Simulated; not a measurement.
Input:

```yaml
crystal:
  periodic: [false, false, false]
  atoms:
    - { symbol: Ta, position_ang: [0.0, 0.0, 0.0] }
    - { symbol: F, position_ang: [2.28, 0.0, 0.0] }
    - { symbol: Cl, position_ang: [0.0, 0.0, 2.47] }
    - { symbol: Cl, position_ang: [0.0, 0.0, -2.47] }
    - { symbol: F, position_ang: [-0.965, 1.6714, 0.0] }
    - { symbol: O, position_ang: [-1.01, -1.7493, 0.0] }
    - { symbol: H, position_ang: [-1.6563, -1.7655, 0.776] }
    - { symbol: O, position_ang: [0.7315, 1.7488, -1.3375] }
    - { symbol: H, position_ang: [1.4829, 1.4277, -1.9312] }
    - { symbol: H, position_ang: [1.9139, 1.0347, -0.7914] }
basis:
  gaussian: { orbitals: def2-SVP }
hamiltonian:
  xc: b3lyp
relax:
  f_tol: 0.15
  max_steps: 25
  restrain:
    - { distance: [0, 7], at: 2.02, k: 30.0 }
    - { distance: [9, 1], at: 0.92, k: 30.0 }
    - { distance: [0, 1], at: 3.13, k: 30.0 }
    - { distance: [9, 7], at: 2.21, k: 30.0 }
```

Run as:

```bash
$ dft run input.yaml --threads 4 --pin off --max-ram 5120MiB --backend cpu --events-out ev --progress --plain --runs-dir out
```

Hardware: 4 threads of Arm Neoverse V1 (shared host).

Q: Roughly how long does this run take, and how much memory?

A: 92 s, with a peak of 0.44 GiB, for 21 ionic steps.
